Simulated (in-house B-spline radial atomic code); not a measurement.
# Removing one electron from Rn⁵⁴⁺

Closed shell [Ar] 3d10 4s2 (4p1/2)2. Computed with an all-electron radial atomic-structure program (B-spline basis): Koopmans values of Dirac-Hartree-Fock plus a diagonal self-energy, in second order or with its direct term screened (direct RPA, with the hole-particle interaction, or full time-dependent Hartree-Fock), linearised in energy; no-pair Dirac-Coulomb Hamiltonian, finite nucleus. Shifts add to the Koopmans value (the ΔSCF shift is orbital relaxation alone); the final value takes TDHF screening with Breit and QED.

The shells are closed in jj coupling only; the real ground state mixes other jj configurations.

Command:
```bash
python run_mb.py task.json out
```
Settings (nuclear radius in fm, box in bohr, cutoff in hartree; a minus after a letter marks j = l - 1/2):
```
basis_form          2
Z                   86
core_configuration  [Ar] 3d10 4s2 4p-2
rms_radius          5.6915
mass_number         222
speed_of_light      137.036
box_radius          2.405
lmax                7
intervals           56
virtual_cutoff      29584.0
```

Time taken, with all properties: 13 s on 1 thread of Intel(R) Xeon(R) 6975P-C, with other jobs on the host.

Energies in eV:

```tsv
subshell	Koopmans	ΔSCF shift	second order	direct RPA	hole-particle	TDHF	Breit + QED	final
4p1/2	3438.73	-0.490	?	?	?	?	?	?
4s1/2	3569.47	-0.455	1.018	1.194	0.891	0.911	-6.042	3564.34
```

(1) What does the self-energy do to 4p1/2?

## Answers

(1) It shifts the removal energy by 1.783 eV in second order, 1.667 with direct RPA, 1.711 with the hole-particle term and 1.758 with TDHF screening (quasi-particle weight 0.997); Breit and QED add -5.667 eV. The final value is 3434.82 eV, against 3433 ± 5 eV (NIST, tabulated theory).
